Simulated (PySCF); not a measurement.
C3H8F2Si2 (charge -1 and doublet state).
Cartesian coordinates in Å at the GFN2-xTB level; atoms count from 1:
```
atom  x, y, z in Å
C1    -0.8787    1.3628   -0.7583
C2    -0.8746    0.1551   -0.0453
Si3    0.5937   -0.6254    0.7236
Si4    2.4834   -0.0314   -0.4106
C5    -2.1905   -0.3757    0.3039
F6    -2.5730   -0.1932    1.6488
F7    -2.3232   -1.7454    0.1658
H8     0.0481    1.8307   -1.0419
H9    -1.7840    1.7477   -1.2048
H10    0.9392   -0.3635    2.1852
H11    0.3883   -2.1002    0.8232
H12    3.5751   -1.0102   -0.2022
H13    2.4245    0.0613   -1.8776
H14    3.1829    1.2251   -0.0531
H15   -3.0158    0.0703   -0.2787
```

The hyperfine couplings belong to this conformer and change with its torsions.

As a line formula: `[SiH2]([C]([CH2-])C(F)F)[SiH3]` [radical] (charge -1).

The calculation used UKS B3LYP, pcH-1 on C F H Si, non-relativistic, mean-field spin-orbit, GIAO (PySCF 2.14.0). Whether the extra electron is bound in the gas phase wasn't checked; a finite basis holds it in any case. Couplings are sensitive to structure, and on GFN2-xTB geometries they can be far from those on DFT ones, by a factor of two or more for some ions and for spin on atoms past the first row. The SCF solution wasn't tested for stability.

The largest Mulliken spin populations are on C1 (+0.67), C2 (+0.18) and Si3 (+0.09). The angles at C1 add up to 358.9°, so it is planar; its axial dipolar tensor and the negative couplings of its protons fit spin in a p orbital normal to that plane.

Problem. McConnell's relation a(H) = Q·ρ ties the coupling of a proton on a planar π carbon to the spin population of that carbon. What Q do the computed values give?

Solution. 
```
 H   C    ρ(C)  a(H) (G)  a/ρ (G)
H8  C1  +0.669    -13.96    -20.9
H9  C1  +0.669    -13.10    -19.6
```

These protons share one ρ (within 0.01), so their mean ratio, Q = -20.2 G, is no test of linearity. In McConnell's picture π spin on carbon polarises the C–H bond and leaves opposite spin at the proton, which makes Q negative, as found here.

Couplings in gauss use g_iso = 2.0030.

The SMILES draws the unpaired electron on C2; the largest computed Mulliken spin population is on C1 (0.67 against 0.18).

Timing: the PySCF run behind this (15 atoms in its input) took 80 s (wall time) on one thread of Arm Neoverse V2, with a peak memory of 1 GiB. The host was shared with other jobs, which can slow a run.
